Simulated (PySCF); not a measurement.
C4H11BO (SMILES CCB(C)OC), singlet, at a GFN2-xTB geometry; HF/6-31G, SS(V)PE(2-propanol) run with PySCF.

PySCF was given this input:
```python
from pyscf import gto, scf, solvent

mol = gto.M(
    atom='''
B     0.24907311    0.18652061    0.29945108
C     0.51533414    1.59577966    0.98336137
H     1.29932840    1.54043026    1.73274931
H    -0.38249355    1.97487358    1.46587421
H     0.80789007    2.34120350    0.24757625
C    -0.85685568   -0.01715950   -0.84238261
C    -1.65087982    1.22463662   -1.24481803
H    -1.56286402   -0.79002525   -0.51969050
H    -0.37330441   -0.42394892   -1.73714513
H    -0.98623378    1.99783083   -1.62203779
H    -2.18937328    1.62757540   -0.39068483
H    -2.37477369    0.98798943   -2.02328305
O     1.00914139   -0.82599734    0.73765029
C     0.93701126   -2.14905557    0.26934258
H     1.15585706   -2.19814145   -0.80078071
H     1.67671236   -2.73626202    0.81552816
H    -0.05690120   -2.57135696    0.44041657
''',
    basis='6-31g',
    verbose=4,
)

mf = scf.RHF(mol)
mf = mf.PCM()
mf.with_solvent.method = 'SS(V)PE'
mf.with_solvent.eps = 19.264
mf.kernel()
```

It wrote (shortened):

```
PySCF version 2.14.0

[INPUT] verbose = 4
[INPUT] num. atoms = 17
[INPUT] num. electrons = 48
[INPUT] charge = 0
[INPUT] spin (= nelec alpha-beta = 2S) = 0
[INPUT] symmetry False subgroup None
[INPUT] Mole.unit = angstrom
[INPUT] Symbol           X                Y                Z      unit          X                Y                Z       unit  Magmom
[...]
nuclear repulsion = 233.78134687359
number of shells = 52
number of NR pGTOs = 176
number of NR cGTOs = 76
basis = 6-31g
ecp = {}

******** <class 'pyscf.solvent._attach_solvent.PCMRHF'> ********
method = PCMRHF
initial guess = minao
damping factor = 0
level_shift factor = 0
DIIS = <class 'pyscf.scf.diis.CDIIS'>
diis_start_cycle = 1
diis_space = 8
diis_damp = 0
SCF conv_tol = 1e-09
SCF conv_tol_grad = None
SCF max_cycles = 50
direct_scf = True
direct_scf_tol = 1e-13
******** <class 'pyscf.solvent.pcm.PCM'> (In testing) ********

WARN: PCM is an experimental feature. It is still in testing.
Features and APIs may be changed in the future.

lebedev_order = 29 (302 grids per sphere)
eps = 19.264
frozen = False
Set gradient conv threshold to 3.16228e-05
Initial guess from minao.
PCM E_diel = -0.000430119934575889
Solvent Energy = -0.000430119934575889
init E= -258.3632115415
[...]
PCM E_diel = -0.00814998823297092
Solvent Energy = -0.00814998823297092
cycle= 1 E= -257.302955905924  delta_E= 1.06  |g|= 0.496  |ddm|= 3.32
[...]
PCM E_diel = -0.00531816348788022
Solvent Energy = -0.00531816348788022
cycle= 2 E= -257.363377695572  delta_E= -0.0604  |g|= 0.255  |ddm|= 0.619
[...]
PCM E_diel = -0.0063113874566637
Solvent Energy = -0.0063113874566637
cycle= 3 E= -257.375853770476  delta_E= -0.0125  |g|= 0.0586  |ddm|= 0.23
[...]
PCM E_diel = -0.00609631930195577
Solvent Energy = -0.00609631930195577
cycle= 4 E= -257.376873557712  delta_E= -0.00102  |g|= 0.00912  |ddm|= 0.0766
[...]
PCM E_diel = -0.00612623266709539
Solvent Energy = -0.00612623266709539
cycle= 5 E= -257.37690139231  delta_E= -2.78e-05  |g|= 0.00198  |ddm|= 0.0137
[...]
PCM E_diel = -0.00612678910380973
Solvent Energy = -0.00612678910380973
cycle= 6 E= -257.376903473362  delta_E= -2.08e-06  |g|= 0.000347  |ddm|= 0.00526
[...]
PCM E_diel = -0.00612716096536758
Solvent Energy = -0.00612716096536758
cycle= 7 E= -257.376903554604  delta_E= -8.12e-08  |g|= 0.000117  |ddm|= 0.000926
[...]
PCM E_diel = -0.00612756983706503
Solvent Energy = -0.00612756983706503
cycle= 8 E= -257.376903563757  delta_E= -9.15e-09  |g|= 3.56e-05  |ddm|= 0.000301
[...]
PCM E_diel = -0.00612766017647766
Solvent Energy = -0.00612766017647766
cycle= 9 E= -257.376903564688  delta_E= -9.31e-10  |g|= 1.02e-05  |ddm|= 9.5e-05
[...]
PCM E_diel = -0.00612771113360074
Solvent Energy = -0.00612771113360074
Extra cycle  E= -257.376903564752  delta_E= -6.42e-11  |g|= 4.54e-06  |ddm|= 1.74e-05
converged SCF energy = -257.376903564752
```
